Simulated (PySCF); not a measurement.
Someone meant to run PySCF with CAMB3LYP/STO-3G on H3BN, charge +1, singlet, geometry from GFN2-xTB.

Here is a job for PySCF.
```python
from pyscf import gto, scf, dft

mol = gto.M(
    atom='''
B     0.72191147   -0.07271956    0.28604142
N    -0.47574358    0.04792259   -0.18850285
H     1.78645177   -0.17995280    0.70784191
H    -0.95409398    0.93158201   -0.39777808
H    -1.11171008   -0.72348951   -0.42075099
''',
    basis='sto-3g',
    verbose=5,
)

mf = dft.RKS(mol)
mf.xc = 'camb3lyp'
mf.kernel()
```

The log (banner, timings and long lists left out):

```
Traceback (most recent call last):
  File "input.py", line 3, in <module>
  File "site-packages/pyscf/gto/mole.py", line 119, in M
  File "site-packages/pyscf/gto/mole.py", line 2604, in build
  File "site-packages/pyscf/gto/mole.py", line 2392, in nelec
RuntimeError: Electron number 15 and spin 0 are not consistent
Note mol.spin = 2S = Nalpha - Nbeta, not 2S+1
```

**Question.** Why isn't this the intended calculation, and what should change?

**Answer.** The charge was left out. The program stops before any SCF cycle: `RuntimeError: Electron number 15 and spin 0 are not consistent`. Mend: charge=1.
```diff
     basis='sto-3g',
+    charge=1,
 )
```
The mended run converges to -80.04393 Eh.
